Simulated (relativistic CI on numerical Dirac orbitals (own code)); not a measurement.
**Energy levels of Bk86+**

Computed by Dirac-Coulomb-Breit CI, KLI orbitals optimised for each configuration, QED by a radiative potential, unscaled Slater integrals (own radial code, finite nucleus).

Configuration list (outside the closed core [Ne]): 3s, 3p, 3d, 4s, 4p, 4d, 4f, 5s, 5p, 5d, 5f, 5g, 6s, 6p, 6d, 7s, 7p. Levels of other configurations are missing.

The lowest level is 3s 2S_1/2, with 100 % of that term; Hund's rules for 3s give 2S with J = 1/2, in agreement.

```
No.  Configuration  Term    J  E (10³ cm⁻¹)    %  Next component (%)  Lifetime (s)
  1             3s    2S  1/2           0.0  100                                  
  2             3p   2P°  1/2        2023.0  100                          1.25e-11
  3             3p   2P°  3/2       13412.9  100                          3.73e-14
  4             3d    2D  3/2       15517.3  100                          5.08e-14
  5             3d    2D  5/2       17876.3  100                          1.09e-12
  6             4s    2S  1/2       51769.4  100                          3.58e-15
  7             4p   2P°  1/2       52592.9  100                          3.03e-15
  8             4p   2P°  3/2       57252.4  100                          7.97e-15
  9             4d    2D  3/2       58048.3  100                          2.85e-15
 10             4d    2D  5/2       59067.4  100                          2.51e-15
 11             4f   2F°  5/2       59454.3  100                          1.17e-15
 12             4f   2F°  7/2       59905.5  100                          1.23e-15
 13             5s    2S  1/2       74581.8  100                          4.63e-15
 14             5p   2P°  1/2       74990.5  100                          3.89e-15
 15             5p   2P°  3/2       77325.1  100                          9.12e-15
 16             5d    2D  3/2       77713.5  100                          3.74e-15
 17             5d    2D  5/2       78238.4  100                          3.44e-15
 18             5f   2F°  5/2       78431.9  100                          2.22e-15
 19             5f   2F°  7/2       78664.2  100                          2.35e-15
 20             5g    2G  7/2       78689.9  100                          3.92e-15
 21             5g    2G  9/2       78826.6  100                          4.01e-15
 22             6s    2S  1/2       86571.4  100                          6.64e-15
 23             6p   2P°  1/2       86802.4  100                          5.58e-15
 24             6p   2P°  3/2       88132.0  100                          1.21e-14
 25             6d    2D  3/2       88350.8  100                          5.39e-15
 26             6d    2D  5/2       88654.8  100                          5.10e-15
 27             7s    2S  1/2       93631.5  100                          9.53e-15
 28             7p   2P°  1/2       93774.3  100                          8.18e-15
 29             7p   2P°  3/2       94601.4  100                          1.67e-14
```

Energies count from the lowest computed level; ° marks odd parity; lifetimes are radiative, by E1, M1, E2, M2 decay to levels of this space only.

The mean weight of the leading LS term, summed over parents, in these 29 levels is 100 %, and that of the leading jj configuration (from the same eigenvectors) 100 %.

At this charge energies of transitions that change n are usually good to better than 1 %, and those within a shell (Δn = 0) to a few per cent.

The calculation behind this took 0.99 s of wall time on one thread (processor not recorded).
